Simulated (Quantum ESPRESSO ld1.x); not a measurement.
Values are calculated unless marked as measured or tabulated.
Q: The aim is neutral francium in [Rn] 7s1. What will ld1.x (Quantum ESPRESSO 7.5) do with this input?

```
 &input
    zed=87.0,
    iswitch=1,
    rel=1,
    lsd=1,
    dft='SLA-VWN',
    config='[Rn] 7s1',
    isic=1,
    latt=1,
    prefix='ld1',
    max_out_wfc=37,
    file_charge='ld1.rho',
 /
```

A: Refused. The program stops in ld1_readin with "isic and latter correction not allowed": the two corrections exclude each other.

Output (excerpt):

```
     Program LD1 v.7.5 starts

 %%%%%%%%%%%%%%%%%%%%%%%%%%%%%%%%%%%%%%%%%%%%%%%%%%%%%%%%%%%%%%%%%%%%%%%%%%%%%%
     Error in routine ld1_readin (1):
     isic and latter correction not allowed
 %%%%%%%%%%%%%%%%%%%%%%%%%%%%%%%%%%%%%%%%%%%%%%%%%%%%%%%%%%%%%%%%%%%%%%%%%%%%%%

     stopping ...
```

Run on one thread of a shared host, so times are rough (Intel(R) Xeon(R) Processor @ 2.60GHz): 0.47 s of CPU time, 0.49 s wall.
